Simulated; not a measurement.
A set of 12 reactions (isomerisation), with CCSD(T)/CBS values in kJ/mol:

```json
{"reaction": "`[SiH3]NC=S` → `N[SiH2]C=S`", "ΔE": "14.9"}
{"reaction": "`NCOCF` → `CNC(O)F`", "ΔE": "-27.5"}
{"reaction": "`OB([SiH3])OCF` → `COB(F)O[SiH3]`", "ΔE": "-309.3"}
{"reaction": "`CC#CS` → `SC1=CC1`", "ΔE": "80.8"}
{"reaction": "`CCCC(N)=O` → `CC(=O)N(C)C`", "ΔE": "51.5"}
{"reaction": "`BC(Cl)CC` → `CC(C)BCl`", "ΔE": "-142.6"}
{"reaction": "`[CH3][Ge]([OH])([OH])[OH]` → `OC(O)[O][GeH3]`", "ΔE": "269.1"}
{"reaction": "`C[SiH2][O][ZnH]` → `O[SiH2][CH2][ZnH]`", "ΔE": "70.1"}
{"reaction": "`[SiH3][CH2][GeH2][PH2]` → `[CH3][GeH]([SiH3])[PH2]`", "ΔE": "-16.6"}
{"reaction": "`FC(F)(F)O[SiH3]` → `CO[Si](F)(F)F`", "ΔE": "-575.0"}
{"reaction": "`C/C=C(\\N)O` → `CNC(C)=O`", "ΔE": "-77.9"}
{"reaction": "`[BH2][GeH]([CH3])[CH3]` → `B[CH2][GeH2][CH3]`", "ΔE": "-41.0"}
```

Isolated molecules relaxed with PBE0-D4/def2-TZVP; ΔE leaves out vibrations. CCSD(T)/CBS adds triple-zeta CCSD(T) − MP2 to the extrapolated MP2 energy (def2 sets, frozen cores). DFT in def2-TZVPP. B3LYP here is the variant with VWN-RPA as its local correlation; programs differ in this. For Ge outer-core shells are correlated without core-valence functions, which leaves a few kJ/mol of doubt a bond. Scalar relativity is left out up to krypton. One conformer a species, not always the lowest. Close contacts that the SMILES don't draw, and that count in the energies: Cl···B 2.13 Å in `BC(Cl)CC`.

**Question.** Give the mean, mean absolute and largest difference (level minus CCSD(T)/CBS, kJ/mol) for: PBE-D4, r2SCAN-D4, PBE0-D4, ωB97X-V, ωB97M-V, PBE0, B3LYP, HF/def2-TZVPP, SCS-MP2/def2-TZVPP, HF/def2-QZVPP, MP2/def2-QZVPP, SCS-MP2/def2-QZVPP, HF/CBS(def2), CCSD/CBS(def2). (Estimate.)

**Answer.** The program gave:
| level | mean | mean absolute | largest |
| --- | --- | --- | --- |
| PBE-D4 | 3.4 | 17.4 | 58.3 |
| r2SCAN-D4 | 0.6 | 9.4 | 31.4 |
| PBE0-D4 | 1.1 | 12.8 | 45.4 |
| ωB97X-V | 1.2 | 10.1 | 42.8 |
| ωB97M-V | 0.3 | 7.0 | 31.4 |
| PBE0 | 1.8 | 12.6 | 46.0 |
| B3LYP | 2.2 | 8.5 | 24.7 |
| HF/def2-TZVPP | 0.8 | 14.9 | -29.9 |
| SCS-MP2/def2-TZVPP | 0.4 | 4.0 | -10.0 |
| HF/def2-QZVPP | 0.3 | 14.7 | -32.7 |
| MP2/def2-QZVPP | -1.4 | 5.5 | -17.6 |
| SCS-MP2/def2-QZVPP | -0.3 | 5.1 | -12.8 |
| HF/CBS(def2) | 0.2 | 14.7 | -33.0 |
| CCSD/CBS(def2) | -0.4 | 2.3 | -6.2 |

The largest T1 diagnostic in the set is 0.017, for `[SiH3]NC=S` (customary mark 0.02).

CCSD(T)/CBS is a level of theory with its own doubt, and the functionals carry their triple-zeta basis error, so these figures describe this set and don't rank the functionals.

Wall-clock times of runs on species here (8 to 15 atoms): PBE-D4/def2-TZVPP single point (24 runs), 1.6 to 9.5 s each on 2 to 4 threads, plus one NVIDIA H100 GPU for 2 of the runs; wB97X-V/def2-TZVPP single point (24 runs), 4.3 to 11 s each on 2 to 4 threads, plus one NVIDIA H100 GPU for 2 of the runs; MP2/def2-QZVPP single point (22 runs), 4.7 to 45 s each on 2 to 4 threads, plus one NVIDIA H100 GPU for 2 of the runs; CCSD(T)/def2-TZVPP single point (22 runs), 4.3 s to 6.8 min each on 2 to 4 threads, plus one NVIDIA H100 GPU for 2 of the runs. They ran on various AMD EPYC, Arm Neoverse and Intel Xeon processors. The hosts and some GPUs were shared, and the program was a development build.
